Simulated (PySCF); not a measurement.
C4H16CuN4, charge +2, doublet, at a GFN2-xTB geometry (such geometries of metal compounds can be far from the true shape); PySCF with DF-WB97X/6-31G.

PySCF was given this input:
```python
from pyscf import gto, scf, dft

mol = gto.Mole()
mol.atom = '''
    Cu    0.00000000   -0.00000000   -0.00000000
    C     0.50924227    2.82251707    0.31848481
    C     1.75678233    2.26313967   -0.34536581
    N     1.88318899    0.85075420    0.06750223
    N    -0.62703332    1.96844581   -0.08240354
    H     0.35017150    3.86557784    0.02853921
    H     0.60718824    2.78206317    1.40574021
    H     2.63982099    2.84488570   -0.06400837
    H     1.65693386    2.29932378   -1.43259865
    H     2.19234726    0.81236032    1.04071425
    H     2.60239690    0.39202038   -0.49142067
    H    -0.86614233    2.16405180   -1.05644653
    H    -1.44685370    2.20137426    0.47771289
    C    -1.75573471   -2.26714323   -0.32375933
    C    -0.51028989   -2.81851352    0.35064033
    N     0.62725138   -1.96927918   -0.05687932
    N    -1.88340706   -0.84992084    0.07178062
    H    -2.63966092   -2.84549740   -0.03822717
    H    -1.65248308   -2.31633277   -1.41016337
    H    -0.35033156   -3.86496613    0.07369633
    H    -0.61163902   -2.76505418    1.43702180
    H     0.86940547   -2.17652214   -1.02775847
    H     1.44530955   -2.19547320    0.50854851
    H    -2.19561041   -0.79988998    1.04349074
    H    -2.60085275   -0.39792144   -0.49484073
'''
mol.basis = '6-31g'
mol.charge = 2
mol.spin = 1
mol.verbose = 5
mol.build()

mf = dft.UKS(mol)
mf.xc = 'wb97x'
mf.grids.radi_method = dft.radi.delley
mf = mf.density_fit(auxbasis='def2-universal-jkfit')
mf.kernel()
mf.analyze()
```

The log (banner, timings and long lists left out):

```
PySCF version 2.14.0

[INPUT] verbose = 5
[INPUT] max_memory = 4000
[INPUT] num. atoms = 25
[INPUT] num. electrons = 95
[INPUT] charge = 2
[INPUT] spin (= nelec alpha-beta = 2S) = 1
[INPUT] symmetry False subgroup None
[INPUT] Mole.unit = angstrom
[INPUT] Symbol           X                Y                Z      unit          X                Y                Z       unit  Magmom
[...]
[INPUT] ---------------- BASIS SET ----------------
[INPUT] l, kappa, [nprim/nctr], expnt,             c_1 c_2 ...
[INPUT] H
[...]
                                2.8253937         0.23472695
                                0.6401217         0.81375733
[...]
[INPUT] Cu
[...]
                                11530.7           0.01339602
                                2626.575          0.06610885
                                740.4903          0.2298265
                                237.3528          0.4787675
                                81.15818          0.3530739
[...]
                                383.6367          0.03153635
                                124.1733          0.1269452
                                46.74678          -0.0226284
                                19.06569          -0.619208
                                7.871567          -0.4585393
[...]
                                21.85212          0.07412307
                                9.405343          0.2542108
                                3.999168          -0.2874843
                                1.670297          -0.7291436
                                0.659627          -0.2113951
[...]
                                0.963094          0.265004
                                0.136161          -1.120155
[...]
                                383.6367          0.03110223
                                124.1733          0.136135
                                46.74678          0.3492914
                                19.06569          0.462478
                                7.871567          0.2020102
[...]
                                21.85212          -0.02975687
                                9.405343          0.06849654
                                3.999168          0.4027141
                                1.670297          0.490849
                                0.659627          0.1759268
[...]
                                0.963094          0.09310133
                                0.136161          0.9814336
[...]
                                8.264985          0.3985021
                                2.495332          0.6917897
[...]
[INPUT] N
[...]
                                627.4579          0.013995
                                142.9021          0.068587
                                40.23433          0.232241
                                12.82021          0.46907
                                4.390437          0.360455
[...]
                                2.71628           -0.169118
                                0.772218          1.145852
[...]
                                2.71628           0.323907
                                0.772218          0.740895
[...]
[INPUT] C
[...]
                                457.36951         0.0140373
                                103.94869         0.0688426
                                29.210155         0.2321844
                                9.286663          0.4679413
                                3.163927          0.362312
[...]
                                1.8812885         -0.1608542
                                0.5442493         1.1434564
[...]
                                1.8812885         0.316424
                                0.5442493         0.7443083
[...]
nuclear repulsion = 820.844254683458
number of shells = 83
number of NR pGTOs = 330
number of NR cGTOs = 131
basis = 6-31g
ecp = {}

******** <class 'pyscf.df.df_jk.DFUKS'> ********
method = DFUKS
initial guess = minao
damping factor = 0
level_shift factor = 0
[...]
converged SCF energy = -2020.68019215232  <S^2> = 0.75200319  2S+1 = 2.0020022
Total Energy =                       -2020.680192152321069
[...]
spin_pop of  15 N 3s       -0.00043
spin_pop of  15 N 2px       0.00536
spin_pop of  15 N 2py       0.05706
spin_pop of  15 N 2pz       0.00343
spin_pop of  15 N 3px      -0.00023
spin_pop of  15 N 3py      -0.00106
spin_pop of  15 N 3pz      -0.00013
spin_pop of  16 N 1s       -0.00000
spin_pop of  16 N 2s        0.01168
spin_pop of  16 N 3s       -0.00043
spin_pop of  16 N 2px       0.04517
spin_pop of  16 N 2py       0.01716
spin_pop of  16 N 2pz       0.00352
spin_pop of  16 N 3px      -0.00090
spin_pop of  16 N 3py      -0.00039
spin_pop of  16 N 3pz      -0.00013
spin_pop of  17 H 1s        0.00203
spin_pop of  17 H 2s        0.00004
spin_pop of  18 H 1s        0.00019
spin_pop of  18 H 2s       -0.00002
spin_pop of  19 H 1s        0.00203
spin_pop of  19 H 2s        0.00004
spin_pop of  20 H 1s        0.00019
spin_pop of  20 H 2s       -0.00002
spin_pop of  21 H 1s       -0.00210
spin_pop of  21 H 2s       -0.00005
spin_pop of  22 H 1s       -0.00212
spin_pop of  22 H 2s       -0.00008
spin_pop of  23 H 1s       -0.00210
spin_pop of  23 H 2s       -0.00005
spin_pop of  24 H 1s       -0.00212
spin_pop of  24 H 2s       -0.00008
 ** Mulliken Spin Density (per atom)  **
spin density of  0 Cu =      0.71428
spin density of  1 C =     -0.00214
spin density of  2 C =     -0.00213
spin density of  3 N =      0.07568
spin density of  4 N =      0.07567
spin density of  5 H =      0.00207
spin density of  6 H =      0.00017
spin density of  7 H =      0.00207
spin density of  8 H =      0.00017
spin density of  9 H =     -0.00215
spin density of  10 H =     -0.00220
spin density of  11 H =     -0.00215
spin density of  12 H =     -0.00220
spin density of  13 C =     -0.00213
spin density of  14 C =     -0.00214
spin density of  15 N =      0.07567
spin density of  16 N =      0.07569
spin density of  17 H =      0.00207
spin density of  18 H =      0.00017
spin density of  19 H =      0.00207
spin density of  20 H =      0.00017
spin density of  21 H =     -0.00215
spin density of  22 H =     -0.00220
spin density of  23 H =     -0.00215
spin density of  24 H =     -0.00220
 ** Mulliken pop alpha/beta on meta-lowdin orthogonal AOs **
 ** Mulliken pop       alpha | beta **
In total            48.00000 | 47.00000
 ** Mulliken atomic charges   ( Nelec_alpha | Nelec_beta ) **
charge of  0Cu =      1.17504  (    14.26962     13.55534 )
charge of  1C =     -0.11916  (     3.05851      3.06065 )
charge of  2C =     -0.11915  (     3.05851      3.06064 )
charge of  3N =     -0.48799  (     3.78184      3.70615 )
charge of  4N =     -0.48799  (     3.78183      3.70616 )
charge of  5H =      0.15898  (     0.42155      0.41947 )
charge of  6H =      0.13931  (     0.43043      0.43026 )
charge of  7H =      0.15900  (     0.42153      0.41946 )
charge of  8H =      0.13931  (     0.43043      0.43026 )
charge of  9H =      0.25401  (     0.37192      0.37407 )
charge of  10H =      0.26107  (     0.36837      0.37057 )
charge of  11H =      0.25401  (     0.37192      0.37407 )
charge of  12H =      0.26107  (     0.36837      0.37057 )
charge of  13C =     -0.11915  (     3.05851      3.06064 )
charge of  14C =     -0.11916  (     3.05851      3.06065 )
charge of  15N =     -0.48799  (     3.78183      3.70616 )
charge of  16N =     -0.48799  (     3.78184      3.70615 )
charge of  17H =      0.15900  (     0.42153      0.41946 )
charge of  18H =      0.13931  (     0.43043      0.43026 )
charge of  19H =      0.15898  (     0.42154      0.41947 )
charge of  20H =      0.13932  (     0.43043      0.43026 )
charge of  21H =      0.25401  (     0.37192      0.37407 )
charge of  22H =      0.26107  (     0.36837      0.37056 )
charge of  23H =      0.25401  (     0.37192      0.37407 )
charge of  24H =      0.26107  (     0.36837      0.37057 )

WARN: System has nonzero charge 2; the dipole moment is origin-dependent.
Location of origin: [0. 0. 0.]

Dipole moment(X, Y, Z, Debye):  0.00001, -0.00002,  0.00009
```
